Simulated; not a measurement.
Consider the formal exchange of groups at the Se–C bond: `C[Se]C#N` + `BCl` → `C[Se]BCl` + `C#N`.

Calculated with an electronic-structure code (gas phase, PBE0-D4/def2-TZVP geometries, no zero-point term in ΔE). CCSD(T)/CBS adds triple-zeta CCSD(T) − MP2 to the extrapolated MP2 energy (def2 sets, frozen cores). This one scheme is used for every species. Functionals use def2-TZVPP. HSE06 is defined as in plane-wave codes. For Se outer-core shells are correlated without core-valence functions, which leaves a few kJ/mol of doubt a bond. Scalar relativity is left out up to krypton. Each species was taken in one conformer, which may not be the lowest.

`C[Se]C#N`:

Cartesian coordinates in Å:
```
C -0.293 -0.845 0.497
Se -0.941 0.326 -0.920
C 0.475 1.482 -0.899
N 1.359 2.226 -0.904
H 0.651 -1.293 0.199
H -1.057 -1.614 0.606
H -0.193 -0.282 1.421
```

`BCl`:

Z-matrix (Å, degrees):
```
B
Cl 1 1.733
H 1 1.190 2 118.1
H 1 1.190 2 118.1 3 180.0
```

`C[Se]BCl`:

Cartesian coordinates in Å:
```
C 0.620 0.777 0.948
Se 0.464 -1.088 0.397
B -0.711 -0.894 -1.088
Cl -1.204 -2.306 -1.990
H 1.665 1.071 0.889
H 0.017 1.394 0.285
H 0.265 0.868 1.972
H -1.116 0.179 -1.411
```

`C#N`:

Cartesian coordinates in Å:
```
C -0.025 -0.002 0.006
N 1.089 0.069 -0.251
H -1.064 -0.068 0.245
```

Problem. Is it downhill or uphill in electronic energy at CCSD(T)/CBS, and by how much? (An estimate is asked.)

Solution. Computed: Downhill: ΔE = -109.9 kJ/mol.

Problem. What do these levels give: PBE0-D4, ωB97X-V, B2PLYP, PBE, BLYP, r2SCAN, r2SCAN0, HSE06, MP2/def2-SVP, SCS-MP2/def2-TZVPP, HF/def2-QZVPP, MP2/def2-QZVPP? (An estimate is asked.)

Solution. The program gave: PBE0-D4 -105.8, ωB97X-V -100.4, B2PLYP -100.8, PBE -102.6, BLYP -94.4, r2SCAN -105.5, r2SCAN0 -106.5, HSE06 -104.1, MP2/def2-SVP -115.0, SCS-MP2/def2-TZVPP -100.7, HF/def2-QZVPP -91.0, MP2/def2-QZVPP -109.2 kJ/mol.

Largest T1 diagnostic among the species: 0.014.

From BLYP to BHLYP (50 % exact exchange), in def2-TZVPP and without D4, ΔE moves by −3.4 kJ/mol. In def2-TZVPP, CCSD(T) changes the Hartree–Fock value by −13.0 kJ/mol (the triples alone add −1.2 kJ/mol) and MP2 changes it by −14.8 kJ/mol. The D4 term adds −3.2 kJ/mol with B3LYP and −1.7 kJ/mol with PBE0; it sums over pairs of atoms, weighted by their polarisabilities, and B3LYP, whose exchange is more repulsive, gets the larger term.

B3LYP here is the variant with VWN-RPA as its local correlation; programs differ in this.

Wall times of runs on species here (3 to 8 atoms): PBE0-D4/def2-TZVPP single point (4 runs), 0.3 to 2.5 s each on 2 to 4 threads; CCSD(T)/def2-SVP single point (4 runs), 0.25 to 3.9 s each on 2 to 4 threads; CCSD(T)/def2-QZVPP single point (2 runs), 3.6 to 6.5 s each on 2 threads; PBE0-D4/def2-TZVP relaxation (4 runs), 1.3 to 76 s each on 2 to 4 threads; CCSD(T)/def2-TZVPP single point (4 runs), 0.6 to 75 s each on 2 to 4 threads; PBE0-D4/def2-TZVP vibrational analysis (4 runs), 3.1 to 91 s each on 2 to 4 threads. They ran on Arm Neoverse V1 or Arm Neoverse V2 (where recorded). Some hosts were shared with other jobs. The program was a development build.
